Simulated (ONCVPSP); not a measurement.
bismuth: ONCV pseudisation with PBE, scalar-relativistic reference atom.

ONCVPSP 4.0.1 was run on this input:

```
# ATOM AND REFERENCE CONFIGURATION
# atsym  z   nc   nv     iexc    psfile
  Bi 83.00   13    2        4      upf
#
#   n    l    f
    1    0    2.00
    2    0    2.00
    2    1    6.00
    3    0    2.00
    3    1    6.00
    3    2   10.00
    4    0    2.00
    4    1    6.00
    4    2   10.00
    4    3   14.00
    5    0    2.00
    5    1    6.00
    5    2   10.00
    6    0    1.00
    6    1    4.00
#
# PSEUDOPOTENTIAL AND OPTIMIZATION
# lmax
    1
#
#   l,   rc,      ep,       ncon, nbas, qcut
    0    1.55    0.00    5    9    5.00
    1    1.85    0.00    4    9    4.30
#
# LOCAL POTENTIAL
# lloc, lpopt,  rc(5),   dvloc0
    4    5    1.10    6.00
#
# VANDERBILT-KLEINMAN-BYLANDER PROJECTORs
# l, nproj, debl
    0    1    1.30
    1    2    3.90
#
# MODEL CORE CHARGE
# icmod, fcfact, rcfact
    3    3.50    1.25
#
# LOG DERIVATIVE ANALYSIS
# epsh1, epsh2, depsh
   -2.00    5.00    0.02
#
# OUTPUT GRID
# rlmax, drl
    6.00    0.01
#
# TEST CONFIGURATIONS
# ncnf
    4
# nvcnf
#   n    l    f
    2
    6    0    2.00
    6    1    3.00
#
    2
    6    0    2.00
    6    1    2.00
#
    2
    6    0    2.00
    6    1    1.00
#
    2
    6    0    1.00
    6    1    0.00
#
```

Command:

```bash
oncvpsp.x < Bi.dat > Bi.out
```

The program printed (shortened: citation, most of the input echo, consistency checks and plot data are left out):

```
ONCVPSP  (Optimized Norm-Conservinng Vanderbilt PSeudopotential)
scalar-relativistic version 4.0.1

#   n    l    f        energy (Ha)
    1    0    2.00    -3.3328198E+03
    2    0    2.00    -5.9885868E+02
    2    1    6.00    -5.1214567E+02
    3    0    2.00    -1.4460706E+02
    3    1    6.00    -1.1984098E+02
    3    2   10.00    -9.5006628E+01
    4    0    2.00    -3.3242585E+01
    4    1    6.00    -2.5130377E+01
    4    2   10.00    -1.5869368E+01
    4    3   14.00    -5.6725999E+00
    5    0    2.00    -5.8632701E+00
    5    1    6.00    -3.5868097E+00
    5    2   10.00    -1.0547563E+00
    6    0    1.00    -5.6963912E-01
    6    1    4.00    -1.9267497E-01

Reference configufation results
  iterations    20
  all-electron total energy (Ha)   -2.15304003D+04

Begin loop to  construct optimized pseudo wave functions
and semi-local pseudopoentials for all angular momenta

Calculating optimized projector #   1

 for l=   0

    Fraction of norm inside rc  0.189396
    Optimizing pswf for qcut=   5.01 a_B^-1,  ecut=  12.57 Ha

optimize: ERROR ps0norm > uunorm, code will stop
```

The run stopped because the continuity conditions at rc already need more norm inside rc than the all-electron wave has, so norm conservation cannot be met.

The run took about 0.3 s on one core of a shared server CPU.
